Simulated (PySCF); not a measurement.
C4H5BFN. Atoms are numbered in the order given.

```xyz
12

C     -0.9610     3.1056     0.0000
C     -0.3402     2.0576     0.0000
B      0.3842     0.7076     0.0000
F      1.7091     0.6864     0.0000
C     -0.4182    -0.6445     0.0000
N      0.2073    -1.7584     0.0000
C     -0.5431    -2.9865     0.0000
H     -1.4985     4.0366     0.0000
H     -1.5313    -0.6188     0.0000
H     -0.2525    -3.5846    -0.8808
H     -1.6439    -2.8487     0.0000
H     -0.2525    -3.5846     0.8808
```

Geometry: B3LYP-D3(BJ)/def2-SVP. The structure was generated by enumeration; whether it is a known compound was not checked. One conformer was computed; it need not be the lowest.

Level of theory: PBE/def2-TZVP run with PySCF.

Atomic charges (e):

```
atom    IAO  Mulliken  Löwdin  meta-Löwdin
----  -----  --------  ------  -----------
C1    -0.16     -0.23       ?        -0.13
C2    -0.15      0.00       ?        -0.12
B3     0.46      0.29       ?         0.36
F4    -0.26     -0.17    0.39        -0.24
C5    -0.14     -0.14       ?        -0.09
N6    -0.19     -0.10       ?        -0.16
C7    -0.32     -0.25   -0.34        -0.25
H8     0.21      0.17    0.13         0.18
H9     0.10      0.07    0.13         0.08
H10    0.17      0.14    0.13         0.14
H11    0.12      0.09    0.10         0.09
H12    0.17      0.14    0.13         0.14
```

**Question.** Complete the blanks. (An estimate is asked for; the answer gives what the named calculation found.)

**Answer.** 
- C1, Löwdin: -0.03
- C2, Löwdin: 0.01
- B3, Löwdin: -0.65
- C5, Löwdin: -0.16
- N6, Löwdin: 0.15

**Question.** Give the Mayer and Wiberg (Löwdin basis) orders of the bonds. (The exact figures need the calculation; the answer reports its results.)

**Answer.** 
```json
[
 {"bond": "C1–C2", "Mayer": "2.73", "Wiberg": "2.85"},
 {"bond": "C2–B3", "Mayer": "1.10", "Wiberg": "1.23"},
 {"bond": "B3–F4", "Mayer": "1.28", "Wiberg": "2.08"},
 {"bond": "B3–C5", "Mayer": "1.02", "Wiberg": "1.18"},
 {"bond": "C5–N6", "Mayer": "1.77", "Wiberg": "2.18"},
 {"bond": "N6–C7", "Mayer": "0.99", "Wiberg": "1.42"},
 {"bond": "C1–H8", "Mayer": "0.98", "Wiberg": "0.91"},
 {"bond": "C5–H9", "Mayer": "0.90", "Wiberg": "0.82"},
 {"bond": "C7–H10", "Mayer": "0.95", "Wiberg": "0.90"},
 {"bond": "C7–H11", "Mayer": "0.95", "Wiberg": "0.91"},
 {"bond": "C7–H12", "Mayer": "0.95", "Wiberg": "0.90"}
]
```
